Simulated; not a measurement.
Species: Mg10+. Configuration: 1s1.75 2p0.25 (fractional occupations, a model configuration).

Calculated with a radial shooting solver on a logarithmic mesh with Libxc functionals: scalar-relativistic Kohn-Sham, PBE, spin-polarised, spherical densities, point nucleus; open shells are filled with parallel spins first.

Energy parts (eV):
total: -3389.633
kinetic: 3401.014
electron-nucleus: -6955.562
Hartree: 338.396
exchange-correlation: -173.482

Orbitals (lengths in bohr, moments of r in powers of bohr):
orbital  occ.  eigenvalue (eV)  <1/r>     <r>
1s up       1        -1721.536  11.79  0.1282
1s down  0.75        -1710.678  11.78  0.1284
2p up    0.25        -375.6856  2.706  0.4645

The highest occupied level is 2p up at -375.69 eV. Spin moment in Bohr magnetons: 0.5. The density falls to 0.001 e/bohr^3 at r = 1.11 bohr.

Run time: the run behind this needed 0.06 s of wall time on one thread (processor not recorded).
